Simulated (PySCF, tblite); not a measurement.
Isomers of C6H9PS, one GFN2-xTB conformer each. Single-point energies are computed at PBE0/pcSseg-1 (PySCF, gas phase, no added dispersion term), electronic only.

Question: Rank them by PBE0/pcSseg-1 energy, lowest first (kJ/mol).
A. `[CH3:1][CH:2]([CH3:3])[c:4]1[cH:5][p:6][cH:7][s:8]1` with C1–C2–C4–C5 62°
B. `[CH3:1][CH2:2][PH:3][c:4]1[cH:5][cH:6][cH:7][s:8]1` with C1–C2–P3–C4 -48°, C2–P3–C4–C5 -81°
C. `[CH3:1][CH:2]([CH3:3])[c:4]1[p:5][cH:6][cH:7][s:8]1` with C1–C2–C4–P5 -118°
D. `[CH2:1]=[CH:2][C:3]1=[CH:4][P@@H:5](=[S:6])[CH2:7][CH2:8]1` with C1–C2–C3–C4 172°, C3–C4–P5–S6 -134°, C4–P5–C7–C8 18°, P5–C7–C8–C3 -23°, C2–C3–C8–C7 -164°
E. `[CH:1]#[C:2][P@@:3]([CH3:4])(=[S:5])/[CH:6]=[CH:7]\[CH3:8]` with C2–P3–C6–C7 -62°
F. `[CH2:1]=[CH:2][P:3]1(=[S:4])[CH2:5][CH:6]=[CH:7][CH2:8]1` with C1–C2–P3–S4 0°, C2–P3–C5–C6 83°, P3–C5–C6–C7 16°, C6–C7–C8–P3 -16°, C2–P3–C8–C7 -84°
G. `CC1=C[P@H](=S)C(C)=C1`
H. `[CH3:1][CH2:2][PH:3][c:4]1[cH:5][cH:6][s:7][cH:8]1` with C1–C2–P3–C4 51°, C2–P3–C4–C5 73°
I. `[CH3:1][CH2:2][c:3]1[p:4][cH:5][c:6]([CH3:7])[s:8]1` with C1–C2–C3–P4 -93°
J. `[CH3:1][CH2:2][c:3]1[s:4][cH:5][p:6][c:7]1[CH3:8]` with C1–C2–C3–S4 -85°
K. `[CH:1]#[C:2][P:3]1[CH2:4][CH2:5][S:6][CH2:7][CH2:8]1` with C2–P3–C4–C5 -49°, P3–C4–C5–S6 -67°, C4–C5–S6–C7 65°, C5–S6–C7–C8 -66°

Answer: I (0.0), J (4.4), A (6.9), C (8.7), G (16.8), F (21.4), D (26.1), B (28.9), H (31.9), K (163.5), E (178.4).

As drawn, the lowest has an aromatic ring, which the highest lacks; the highest has a C≡C bond and a C=C bond outside aromatic rings, which the lowest lacks. Neighbours about 10 kJ/mol apart or less (CCc1pcc(C)s1 and CCc1scpc1C; CCc1scpc1C and CC(C)c1cpcs1; CC(C)c1cpcs1 and CC(C)c1pccs1; CC(C)c1pccs1 and CC1=C[P@H](=S)C(C)=C1; others) can change places with a better method, another conformer or zero-point energy. GFN2-xTB itself gives, in the same order: 36.0, 37.4, 42.3, 42.7, 0.0, 50.5, 28.9, 54.2, 51.7, 185.0, 182.7. GFN2-xTB puts CC1=C[P@H](=S)C(C)=C1 lowest instead; measured from each level's own lowest isomer, the values differ by up to 36.0 kJ/mol (CCc1pcc(C)s1: 36.0 against 0.0).

Q: Which frontier levels, dipoles and rotational constants go with these structures?

A: 
| SMILES | HOMO (eV, PBE0/pcSseg-1) | LUMO (eV) | dipole (D) | A, B, C (MHz) |
| --- | --- | --- | --- | --- |
| CCc1pcc(C)s1 | -6.44 | -1.16 | 1.52 | 2534, 1114, 835.5 |
| CCc1scpc1C | -6.67 | -1.18 | 1.94 | 2051, 1335, 874.4 |
| CC(C)c1cpcs1 | -6.76 | -1.20 | 1.94 | 2591, 1009, 860.1 |
| CC(C)c1pccs1 | -6.71 | -1.19 | 1.09 | 2410, 1179, 953.2 |
| CC1=C[P@H](=S)C(C)=C1 | -6.51 | -1.91 | 4.98 | 2214, 1112, 805.8 |
| C=CP1(=S)CC=CC1 | -6.45 | -0.77 | 4.43 | 2138, 1234, 1009 |
| C=CC1=C[P@@H](=S)CC1 | -6.48 | -1.74 | 5.49 | 4126, 746.8, 669.4 |
| CCPc1cccs1 | -6.42 | -0.67 | 1.44 | 2566, 973.1, 940.7 |
| CCPc1ccsc1 | -6.47 | -0.55 | 1.31 | 2886, 849.2, 823.6 |
| C#CP1CCSCC1 | -6.31 | -0.03 | 0.89 | 2151, 1143, 1116 |
| C#C[P@@](C)(=S)/C=C\C | -6.41 | -0.97 | 4.31 | 1534, 1239, 1083 |

Q: What happens when harmonic zero-point energies from GFN2-xTB frequencies are added?

A: 
```csv
SMILES,ZPE (kJ/mol),electronic (kJ/mol),with ZPE (kJ/mol)
CCc1pcc(C)s1,348.3,0.0,0.0
CCc1scpc1C,349.0,4.4,5.0
CC(C)c1cpcs1,349.6,6.9,8.2
CC(C)c1pccs1,349.6,8.7,9.9
CC1=C[P@H](=S)C(C)=C1,339.5,16.8,8.0
C=CP1(=S)CC=CC1,341.1,21.4,14.2
C=CC1=C[P@@H](=S)CC1,341.2,26.1,19.0
CCPc1cccs1,340.7,28.9,21.3
CCPc1ccsc1,340.5,31.9,24.1
C#CP1CCSCC1,342.4,163.5,157.6
C#C[P@@](C)(=S)/C=C\C,332.8,178.4,162.9
```

The zero-point energies span 16.8 kJ/mol. The lowest isomer stays, but the order above it changes.

Wall-clock times with 17 atoms in the input, where recorded: PBE0/pcSseg-1 NMR shielding in PySCF (11 runs), 31 s to 1.9 min each. They ran on one thread of various Arm Neoverse and Intel Xeon processors (where recorded). Some hosts were shared with other jobs, which can slow a run.
